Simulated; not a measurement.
Ra L, configuration [Kr] 4d3.

Method: scalar-relativistic Kohn-Sham, PBEsol, spin-unpolarised, spherical densities, finite nucleus; Fermi nuclear charge, rms radius 5.7211 fm; computed with a radial shooting solver on a logarithmic mesh with Libxc functionals.

Energy parts (eV):
| part | energy |
|---|---|
| total | -632614.78 |
| kinetic | 737499.95 |
| electron-nucleus | -1488486.70 |
| Hartree | 127314.63 |
| exchange-correlation | -8942.66 |

Orbitals (lengths in bohr, moments of r in powers of bohr):
| orbital | occ. | eigenvalue (eV) | <r^4> |
|---|---|---|---|
| 1s | 2 | -106576.4 | 2.477e-07 |
| 2s | 2 | -21618.95 | 0.00003453 |
| 2p | 6 | -18620.20 | 0.00003011 |
| 3s | 2 | -7153.389 | 0.001164 |
| 3p | 6 | -6305.092 | 0.001321 |
| 3d | 10 | -5538.095 | 0.0009871 |
| 4s | 2 | -3290.791 | 0.01735 |
| 4p | 6 | -2979.559 | 0.02098 |
| 4d | 3 | -2675.860 | 0.02154 |
| 5s | 0 | -1878.808 | 0.1423 |
| 5p | 0 | -1737.494 | 0.1722 |

The highest occupied level is 4d at -2675.9 eV. Summed over all electrons, <r^2> = 1.826 bohr^2, which gives a Langevin (diamagnetic) susceptibility term of -1.45 x 10^-6 cm^3/mol. The density falls to 0.001 e/bohr^3 at r = 0.88 bohr.

The calculation behind this took 0.1 s of wall time on one thread (processor not recorded).
